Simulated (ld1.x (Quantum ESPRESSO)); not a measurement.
**Building the PAW potential for Er (PBE, scalar-relativistic).**

Er, PAW, made with ld1.x (Quantum ESPRESSO) 7.5 (PBE, scalar-relativistic). Core [Kr] 4d10, reference 4f12 5s2 5p6 5d0 6s2 6p0. Waves: 5s (bound): rcut 1.90, rcutus 2.20 bohr; 6s (bound): rcut 1.90, rcutus 2.20 bohr; 5p (bound): rcut 2.00, rcutus 2.65 bohr; 6p (bound, empty): rcut 2.00, rcutus 2.65 bohr; 5d (bound, empty): rcut 2.25, rcutus 3.05 bohr; 5d channel at 4.2 Ry: rcut 2.25, rcutus 3.05 bohr; 4f (bound): rcut 0.70, rcutus 0.90 bohr; 4f channel at 0.2 Ry: rcut 0.70, rcutus 0.90 bohr. Local part: all-electron potential smoothed inside 1.45 bohr (lloc = -1). Core correction: a·sin(br)/r model core inside 0.70 bohr. Augmentation charge: PSQ, radius 0.80 bohr.

Question: Does this generation succeed?

Answer: No. ld1.x (Quantum ESPRESSO) 7.5 stopped with "new_paw_hamiltonian: negative rho": the spherical valence density built from the smooth waves and the augmentation charge turned negative at some radius.

Time and hardware: the run behind this lasted 0.22 s of wall time on one thread (processor not recorded).
